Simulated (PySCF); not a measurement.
**CI3⁺: script and output**

The script input.py:

```python
from pyscf import gto, scf, mp

mol = gto.M(
    atom='C 0 0 0; I 0 0 2.2979; I 1.9901 0 -1.1489; I -1.99 0 -1.149',
    basis='lanl2dz',
    ecp={'I': 'lanl2dz'},
    charge=1,
    spin=0,
    verbose=4,
)
mf = scf.RHF(mol)
mf.kernel()
mp.MP2(mf).kernel()
mf.dip_moment()
print('orbital energies (hartree):', mf.mo_energy[..., max(0, mol.nelec[1]-3):mol.nelec[0]+3].round(4))
```

```bash
$ OMP_NUM_THREADS=1 python input.py
```

Output (some set-up lines removed):

```
PySCF version 2.14.0

[INPUT] Symbol           X                Y                Z      unit          X                Y                Z       unit  Magmom
[INPUT]  1 C      0.000000000000   0.000000000000   0.000000000000 AA    0.000000000000   0.000000000000   0.000000000000 Bohr   0.0
[INPUT]  2 I      0.000000000000   0.000000000000   2.297900000000 AA    0.000000000000   0.000000000000   4.342401661638 Bohr   0.0
[INPUT]  3 I      1.990100000000   0.000000000000  -1.148900000000 AA    3.760743960497   0.000000000000  -2.171106344513 Bohr   0.0
[INPUT]  4 I     -1.990000000000   0.000000000000  -1.149000000000 AA   -3.760554987884   0.000000000000  -2.171295317125 Bohr   0.0

nuclear repulsion = 48.5606731571925
number of shells = 17
number of NR pGTOs = 61
number of NR cGTOs = 33
basis = lanl2dz
ecp = {'I': 'lanl2dz'}

******** <class 'pyscf.scf.hf.RHF'> ********
method = RHF
initial guess = minao
damping factor = 0
level_shift factor = 0
DIIS = <class 'pyscf.scf.diis.CDIIS'>
SCF conv_tol = 1e-09
SCF max_cycles = 50
Initial guess from minao.
init E= -60.6959861387142
  HOMO = -0.113688100773661  LUMO = -0.0100365999451153  gap/eV = 2.82050
cycle= 1 E= -70.7539047620688  delta_E= -10.1  |g|= 0.695  |ddm|= 5.75
  HOMO = -0.591648990615285  LUMO = -0.395560758021611  gap/eV = 5.33583
cycle= 2 E= -70.7325739301389  delta_E= 0.0213  |g|= 0.711  |ddm|= 1.26
  HOMO = -0.572269597783235  LUMO = -0.260292257328764  gap/eV = 8.48934
cycle= 3 E= -70.890806526494  delta_E= -0.158  |g|= 0.132  |ddm|= 0.693
  HOMO = -0.562605446085791  LUMO = -0.24717853513964  gap/eV = 8.58320
cycle= 4 E= -70.9004518427672  delta_E= -0.00965  |g|= 0.0349  |ddm|= 0.181
  HOMO = -0.563762897345784  LUMO = -0.23941104814811  gap/eV = 8.82606
cycle= 5 E= -70.9035039907532  delta_E= -0.00305  |g|= 0.0118  |ddm|= 0.166
  HOMO = -0.562859531681506  LUMO = -0.238369650939585  gap/eV = 8.82982
cycle= 6 E= -70.9038748509259  delta_E= -0.000371  |g|= 0.00347  |ddm|= 0.0597
  HOMO = -0.562862238622213  LUMO = -0.238794819290893  gap/eV = 8.81832
cycle= 7 E= -70.9038945473922  delta_E= -1.97e-05  |g|= 0.000638  |ddm|= 0.0132
  HOMO = -0.562828698967685  LUMO = -0.238827017631646  gap/eV = 8.81653
cycle= 8 E= -70.9038949335304  delta_E= -3.86e-07  |g|= 0.000116  |ddm|= 0.00221
  HOMO = -0.562824264340734  LUMO = -0.2388267424489  gap/eV = 8.81642
cycle= 9 E= -70.9038949399843  delta_E= -6.45e-09  |g|= 1.35e-05  |ddm|= 0.000263
  HOMO = -0.56282397158523  LUMO = -0.238826498148551  gap/eV = 8.81642
cycle= 10 E= -70.9038949402326  delta_E= -2.48e-10  |g|= 1.31e-06  |ddm|= 6.15e-05
  HOMO = -0.562824049960486  LUMO = -0.238826411612589  gap/eV = 8.81642
Extra cycle  E= -70.9038949402333  delta_E= -7.82e-13  |g|= 1.01e-06  |ddm|= 2.58e-06
converged SCF energy = -70.9038949402333

******** <class 'pyscf.mp.mp2.RMP2'> ********
nocc = 13, nmo = 33
E(RMP2) = -71.09057509387  E_corr = -0.186680153636699
E(SCS-RMP2) = -71.0871798185739  E_corr = -0.183284878340534
E_corr(same-spin) = -0.0469976607963521
E_corr(oppo-spin) = -0.139682492840347

WARN: System has nonzero charge 1; the dipole moment is origin-dependent.
Location of origin: [0. 0. 0.]

Dipole moment(X, Y, Z, Debye):  0.00007,  0.00000,  0.00001
orbital energies (hartree): [-0.5693 -0.5693 -0.5628 -0.2388 -0.2265 -0.1271]
```

In short: E(SCF) = -70.903895 Eh, 10 cycles, E(MP2) − E(SCF) = -0.18668 Eh.

It ran on Arm Neoverse N1 (1 thread, shared host) in 1.4 s.

The dipole of an ion depends on the origin. No search for the lowest solution was made.
